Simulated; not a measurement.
Q: The mean radii <r> (bohr) of the occupied orbitals of an atom or ion are listed with their occupations. Method: non-relativistic Kohn-Sham, PBE, spin-polarised, spherical densities, point nucleus; computed with a radial shooting solver on a logarithmic mesh with Libxc functionals.

orbital  occ.      <r>
1s down     1  0.01439
1s up       1  0.01439
2s up       1  0.05992
2s down     1  0.05992
2p up       3  0.05045
2p down     3  0.05045
3s up       1   0.1477
3s down     1   0.1477
3p up       3   0.1396
3p down     3   0.1396
3d up       5   0.1203
3d down     5   0.1203
4s up       1   0.3078
4s down     1   0.3077
4p up       3   0.3052
4p down     3   0.3051
4d up       5   0.2972
4d down     5   0.2971
4f up       7   0.2766
4f down     7   0.2766
5s up       1   0.6090
5s down     1   0.6087
5p up       3   0.6259
5p down     3   0.6256
5d up       5   0.6672
5d down     5   0.6672
5f up       7   0.7797
5f down     3   0.7827
6s up       1    1.231
6s down     1    1.238
6p up       3    1.311
6p down     3    1.319

Name the element and its charge. Open shells, if any, are filled with parallel spins first.

A: Z = 105, dubnium, charge +9: Db9+ in [Rn] 5f10. The 1s radius gives Z: for a bare nucleus <r> = 1.5/Z, 0.01429 bohr for Z = 105, and screening makes it slightly larger (0.01439 here). The occupations add up to 96, and the charge is Z minus that.

Timing: the calculation behind this took 0.24 s of wall time on one thread (processor not recorded).
